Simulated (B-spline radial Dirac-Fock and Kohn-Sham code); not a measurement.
**X-ray scattering factor of Np⁵⁰⁺**

System: Np⁵⁰⁺, configuration 1s2 2s2 2p6 3s2 3p6 3d10 4s2 4p6 4d7.

Level of theory: relativistic Hartree-Fock (Dirac-Fock) wave functions, averaged over the configuration; a radial finite-basis atomic code. f₀ is the Fourier transform of the spherical electron density, S the Waller-Hartree incoherent function, and s = sin θ/λ.

```csv
s (Å⁻¹),f₀,S
0,43.000,0.000
0.05,42.963,0.032
0.1,42.850,0.127
0.15,42.665,0.283
0.2,42.407,0.500
0.25,42.079,0.773
0.3,41.684,1.100
0.35,41.225,1.476
0.4,40.705,1.897
0.45,40.130,2.358
0.5,39.502,2.853
0.6,38.113,3.929
0.7,36.576,5.084
0.8,34.936,6.282
0.9,33.235,7.493
1,31.511,8.696
1.1,29.802,9.873
1.2,28.138,11.016
1.4,25.041,13.184
1.6,22.350,15.196
1.8,20.105,17.062
2,18.279,18.787
2.5,15.049,22.469
3,12.775,25.309
3.5,10.804,27.548
4,9.046,29.409
5,6.510,32.384
6,5.216,34.622
```

f₀ starts at the number of electrons, 43, and has fallen to half at s ≈ 1.68 Å⁻¹. The sum of ⟨r²⟩ over the electrons is 2.036 bohr².

Values without a named source are computed, but for edge energies of neutral atoms, which are taken from tables.
